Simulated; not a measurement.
Ionisation ladder of lanthanum, from La to La8+. Each ion is in the ground configuration listed by NIST, and IE = E(next ion) - E(this ion). Calculated with a radial shooting solver on a logarithmic mesh with Libxc functionals: scalar-relativistic Kohn-Sham, PBE, spin-polarised, spherical densities, finite nucleus; open shells are filled with parallel spins first (spin-orbit coupling, left out, can overturn this in heavy ions); Fermi nuclear charge, rms radius 4.855 fm.

species,configuration,E (hartree),"IE, Delta-SCF (eV)",<r> HOMO (bohr),"IE, NIST (eV)",kind,error (eV)
La,[Xe] 5d1 6s2,-8492.9162,5.583,2.97,5.577,exp.,+0.006
La+,[Xe] 5d2,-8492.7110,11.218,2.87,11.185,exp.,+0.033
La2+,[Xe] 5d1,-8492.2987,19.124,2.58,19.177,exp.,-0.054
La3+,[Xe],-8491.5960,50.587,1.76,50.0,semi-emp.,+0.637
La4+,[Kr] 4d10 5s2 5p5,-8489.7369,62.536,1.71,62,semi-emp.,+0.936
La5+,[Kr] 4d10 5s2 5p4,-8487.4388,74.751,1.67,74,theory,+0.751
La6+,[Kr] 4d10 5s2 5p3,-8484.6917,91.151,1.62,88,theory,+3.151
La7+,[Kr] 4d10 5s2 5p2,-8481.3420,104.59,1.58,105,theory,-0.4
La8+,[Kr] 4d10 5s2 5p1,-8477.4984,118.16,1.55,119,theory,-0.8

Reference values: NIST Atomic Spectra Database (exp. = measured, semi-emp. = semi-empirical, theory = theoretical value adopted there). Errors are taken from the NIST values before rounding. The ionisation energy per charge of the ion left behind rises most, in proportion, at La3+ ([Xe]), from 6.375 to 12.647 eV. Against the entries that are not theoretical the mean signed error is +0.6 % and the largest +1.5 %. Open shells are spherical and high-spin; term and fine-structure splittings are not resolved. Spin-orbit splitting is averaged out at the scalar-relativistic level.

Cost: 10 timed runs behind this took 0.16 to 2.7 s of wall time each (median 0.16 s), on one thread (processor not recorded).
